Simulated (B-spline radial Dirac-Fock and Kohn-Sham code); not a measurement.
# Compton profile of Cm⁺

System: the Cm⁺ ion, [Rn] 5f7 7s1 7p1 (not the ground configuration).

Level of theory: the impulse approximation on Dirac-Fock orbitals of the configuration average with a finite nucleus; a radial finite-basis atomic code. pz is in atomic units of momentum; subshell profiles are per electron, for a selection of subshells; open shells are spread over both j values by their weights.

```tsv
pz	J total	J 4p3/2	J 4f7/2	J 5d5/2	J 7p3/2
0	12.28	0.0748	0.0442	0.136	1.19
0.1	12.13	0.0748	0.0442	0.136	1.18
0.2	11.68	0.0748	0.0442	0.136	1.09
0.3	11.01	0.0748	0.0442	0.136	0.844
0.4	10.31	0.0748	0.0442	0.136	0.532
0.5	9.711	0.0748	0.0442	0.136	0.276
0.6	9.258	0.0748	0.0442	0.136	0.125
0.8	8.578	0.0748	0.0442	0.136	0.0374
1	7.944	0.0747	0.0442	0.135	0.0338
1.2	7.322	0.0746	0.0442	0.135	0.0286
1.4	6.773	0.0744	0.0442	0.133	0.0192
1.6	6.324	0.0741	0.0442	0.130	0.0110
1.8	5.958	0.0737	0.0442	0.126	0.00591
2	5.646	0.0731	0.0442	0.121	0.00325
2.5	4.950	0.0710	0.0441	0.103	0.00168
3	4.273	0.0678	0.0441	0.0800	0.00162
4	3.139	0.0580	0.0437	0.0380	0.000835
5	2.472	0.0451	0.0426	0.0148	0.000271
7	1.823	0.0209	0.0372	0.00571	0.000156
10	1.155	0.00650	0.0241	0.00412	5.28e-05
15	0.5756	0.00511	0.00806	0.000647	1.66e-05
20	0.3312	0.00223	0.00232	0.000411	9.15e-06
30	0.1349	0.000393	0.000201	0.000217	1.24e-06
40	0.06551	0.000354	2.27e-05	6.30e-05	1.09e-06
60	0.02173	0.000122	< 1e-6	5.17e-06	< 1e-6
100	0.005284	9.82e-06	< 1e-6	< 1e-6	< 1e-6
```

J(0) = 12.28. The 6p3/2 subshell gives the largest part, 13 %.

Mean momentum ⟨p⟩ by subshell (a.u.): 1s1/2 121, 2s1/2 43.0, 2p1/2 55.5, 2p3/2 43.5, 3s1/2 21.1, 3p1/2 25.1, 3p3/2 21.5, 3d3/2 25.8, 3d5/2 24.8, 4s1/2 11.3, 4p1/2 12.8, 4p3/2 11.3, 4d3/2 12.7, 4d5/2 12.3, 4f5/2 13.5, 4f7/2 13.3, 5s1/2 5.76, 5p1/2 6.20, 5p3/2 5.50, 5d3/2 5.61, 5d5/2 5.41, 5f5/2 4.34, 5f7/2 4.22, 6s1/2 2.45, 6p1/2 2.49, 6p3/2 2.09, 7s1/2 0.769, 7p1/2 0.695, 7p3/2 0.629.

Values without a named source are computed, but for edge energies of neutral atoms, which are taken from tables.
